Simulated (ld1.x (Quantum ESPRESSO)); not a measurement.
Scattering properties, PAW potential for Th

- Element: Th (Z = 90)
- Generator: ld1.x (Quantum ESPRESSO) 7.5
- Type: PAW
- Functional: LDA (PZ)
- Relativity: scalar-relativistic
- Frozen core: [Xe] 4f14 5d10
- Valence charge: 12
- Reference configuration: 5f0 6s2 6p6 6d2 7s2 7p0
- Partial waves: 6s (bound): rcut 1.95, rcutus 2.25 bohr; 7s (bound): rcut 1.95, rcutus 2.25 bohr; 6p (bound): rcut 3.30, rcutus 3.75 bohr; 7p (bound, empty): rcut 3.30, rcutus 3.75 bohr; 6d (bound): rcut 2.25, rcutus 2.40 bohr; 6d channel at 0.15 Ry: rcut 2.25, rcutus 2.40 bohr; 5f (bound, empty): rcut 1.05, rcutus 1.25 bohr; 5f channel at 5 Ry: rcut 1.05, rcutus 1.25 bohr
- Local potential: all-electron potential smoothed inside 2.65 bohr (lloc = -2)
- Core correction: Bessel-smoothed model core, default radius (core density twice the valence density)
- Augmentation charge: BG, radius 1.10 bohr

The phase is arctan(r·u′/u) with u = r·R(r), unwrapped; energies in Ry, scanned from -5 to 5 Ry. A pole is an energy at which the radial function vanishes at the test radius. The pseudo phase is shifted by a multiple of π to meet the all-electron one at the reference energy, and phase errors are pseudo minus all-electron; the curves can meet again beyond the range given. Levels narrower than the energy grid can be missing from the lists of poles. n/a: not evaluated, since a narrow level or a reset projector energy made the automatic matching unsafe.

```
channel  radius (bohr)  reference energy (Ry)  poles, all-electron  poles, pseudo  unbroken range about the reference energy with phases within 0.05 rad  phase error 1 Ry above the reference energy (rad)
      s           4.03                  -0.34           0.52, 4.59     0.52, 4.62                                                                    n/a                                                n/a
      p           4.03                  -0.10          -1.70, 1.48    -1.69, 0.77                                                            -0.1 to 0.0                                             -0.170
      d           4.03                  -0.24           0.07, 3.09     0.07, 3.06                                                              below 4.6                                             -0.000
      f           4.03                  -0.29          -0.26, 2.00    -0.26, 2.01                                                        the whole range                                             +0.014
```

The ghost test of this file was not conclusive. Its overlap operator is not positive definite in a basis up to 400 Ry (lowest eigenvalue p -13.59), so the file is unfit for use: the generalised eigenproblem breaks down once the basis is large enough, and its test numbers describe a broken file.

Phases in the f channel:

```tsv
E (Ry)	all-electron	pseudo
-5.00	1.462	1.462
-4.74	1.460	1.460
-4.48	1.457	1.457
-4.22	1.453	1.453
-3.96	1.450	1.450
-3.70	1.446	1.446
-3.44	1.442	1.442
-3.18	1.437	1.437
-2.92	1.431	1.431
-2.66	1.425	1.425
-2.40	1.418	1.418
-2.14	1.410	1.410
-1.88	1.401	1.401
-1.62	1.389	1.389
-1.36	1.374	1.374
-1.10	1.355	1.355
-0.84	1.328	1.328
-0.58	1.276	1.277
-0.32	0.162	0.168
-0.06	-1.837	-1.837
0.20	-1.955	-1.954
0.46	-2.151	-2.148
0.72	-2.719	-2.704
0.98	-3.896	-3.878
1.24	-4.389	-4.382
1.50	-4.564	-4.561
1.76	-4.655	-4.653
2.02	-4.717	-4.714
2.28	-4.768	-4.765
2.54	-4.820	-4.817
2.80	-4.886	-4.882
3.06	-4.995	-4.988
3.32	-5.263	-5.246
3.58	-6.350	-6.302
3.84	-7.357	-7.348
4.10	-7.603	-7.601
4.36	-7.701	-7.700
4.62	-7.756	-7.756
4.88	-7.792	-7.792
```

Timing: the run behind this took 1.8 s of wall time on one thread (processor not recorded).
